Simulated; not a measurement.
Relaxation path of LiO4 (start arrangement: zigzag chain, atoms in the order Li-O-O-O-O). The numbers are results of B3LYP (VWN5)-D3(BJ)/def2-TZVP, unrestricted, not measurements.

```xyz
5

Li    -0.3055     0.0000    -2.6580
O      0.4583     0.0000    -1.3290
O     -0.3055     0.0000     0.0000
O      0.4583     0.0000     1.3290
O     -0.3055     0.0000     2.6580
```
Charge 0, spin multiplicity 2.

Energy above the end point at the optimiser's evaluations (trial steps that it rejected included):

```tsv
evaluation	kcal/mol
1	68.50
3	20.09
4	17.95
6	14.05
8	4.00
10	2.60
11	1.88
13	0.60
15	0.05
17	0.04
18	0.04
20	0.04
22	0.04
23	0.04
25	0.04
27	0.03
29	0.03
30	0.03
32	0.02
34	0.02
35	0.33
37	0.02
39	0.01
41	0.01
42	0.01
44	0.00
46	0.00
48	0.00
49	0.00
51	0.00
```

Distances along the way (Å):

| evaluation | O3–O4 |
|---|---|
| 1 | 1.53 |
| 11 | 2.65 |
| 21 | 2.98 |
| 31 | 2.99 |
| 41 | 3.00 |
| 51 | 3.04 |

Outcome: it ends as a complex of LiO2 + O2 (closest contact O3···O4 3.0 Å); very flat minimum (lowest mode 15 cm⁻¹; its symmetry is not resolved) (C2v). The LiO2 piece is linear (Li–O–O, end-on), not the side-on triangle of ground-state LiO2. <S²> is 1.76 against 0.75 for a pure state, so the energy is that of a mixture of spin states. The multiplicity was held at 2; other spin states were not compared, and one may lie lower. Which piece holds the spin is not read from the run. Distances between the pieces and their soft modes are only loosely converged. Another start of this set ends 23.4 kcal/mol lower at this level (planar, 6 bonds (1 Li with 4 neighbours, 4 O with 2 neighbours); C2v).
